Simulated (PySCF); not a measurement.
Consider 4-aminobenzonitrile, `N#Cc1ccc(N)cc1` (C7H6N2). Atom numbers as in the mapped SMILES `[N:1]#[C:2][c:3]1[cH:4][cH:5][c:6]([NH2:7])[cH:8][cH:9]1`. These are map numbers, not IUPAC locants.

Level of theory: ωB97X-D3(BJ)/ma-def2-TZVP single points in PySCF, grid level 2; every species was optimised with PBE0-D3(BJ)/ma-def2-SVP. ωB97X-D3(BJ) is ωB97X-V with D3(BJ) in place of VV10. Zero-point and thermal terms (298.15 K, 1 bar) come from unscaled GFN2-xTB harmonic frequencies, with soft modes damped to free rotors in the entropy. These were taken at the GFN2-xTB minima.

Question: Rank these of its positions by gas-phase deprotonation enthalpy, most acidic first.
A. N7 (aryl amine nitrogen)
B. C5 (aromatic carbon)
C. C4 (aromatic carbon)

Answer: A (1477 kJ/mol), B (1611 kJ/mol), C (1623 kJ/mol).

Question: For C5 (aromatic carbon), what are ΔE (electronic) and ΔG(298 K) of the loss of the proton?

Answer: ΔE = 1643 and ΔG = 1578 kJ/mol, beside ΔH = 1611 kJ/mol. The product is `N#Cc1c[c-]c(N)cc1`.

Question: Of those listed, which site of deprotonation is favoured in benzonitrile (IEF-PCM), and by how much?

Answer: N7 (aryl amine nitrogen), by 105 kJ/mol over C4 (aromatic carbon); the gas phase favours the same one.

Cost: the PySCF run behind this (15 atoms in its input) took 17 min of wall time on one thread of Intel Xeon at 2.7 GHz, with a peak memory of 1.6 GiB. The host was shared with other jobs, which can slow a run.
